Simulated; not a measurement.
Zn+, configuration [Ar] 3d9.5 4s1 4f0.5 (fractional occupations, a model configuration). All-electron calculation, Dirac Kohn-Sham, PBEsol, spin-unpolarised, spherical densities, finite nucleus; open shells fill j = l - 1/2 first; Fermi nuclear charge, rms radius 3.9283 fm. Program: a radial shooting solver on a logarithmic mesh with Libxc functionals.

Radial electron density D(r) = 4 pi r^2 rho(r):

```
   r/bohr * D(r) (the largest magnitude, 42, reaches the edge; | marks zero)
  0.00367 |   *
 0.004307 |    *
 0.005014 |     *
 0.005884 |       *
 0.006905 |         *
 0.008039 |            *
 0.009433 |                *
  0.01107 |                   *
  0.01289 |                        *
  0.01512 |                             *
  0.01775 |                                  *
  0.02066 |                                      *
  0.02425 |                                          *
  0.02823 |                                             *
  0.03312 |                                               *
  0.03887 |                                               *
  0.04525 |                                             *
   0.0531 |                                          *
  0.06232 |                                       *
  0.07255 |                                     *
  0.08514 |                                      *
  0.09991 |                                          *
   0.1163 |                                               *
   0.1365 |                                                    *
   0.1589 |                                                      *
   0.1865 |                                                   *
   0.2188 |                                            *
   0.2547 |                                   *
   0.2989 |                            *
   0.3508 |                        *
   0.4084 |                          *
   0.4793 |                             *
   0.5579 |                               *
   0.6547 |                              *
   0.7684 |                        *
   0.8945 |                  *
     1.05 |            *
    1.232 |       *
    1.434 |    *
    1.683 |  *
    1.975 | *
    2.299 |*
    2.698 |*
    3.141 *
    3.686 *
    4.325 *
    5.035 *
    5.909 *
    6.934 *
    8.073 *
    9.473 *
    11.12 *
    12.94 *
    15.19 *
    17.68 *
    20.75 *
    24.35 *
```

D(r) has 4 maxima, at r = 0.0350, 0.159, 0.571, 10.1 bohr, and minima at 0.0755, 0.359, 5.33 bohr, inside which lie 2.11, 10.91, 28.51 electrons.

Cost: the calculation behind this took 0.12 s of wall time on one thread (processor not recorded).
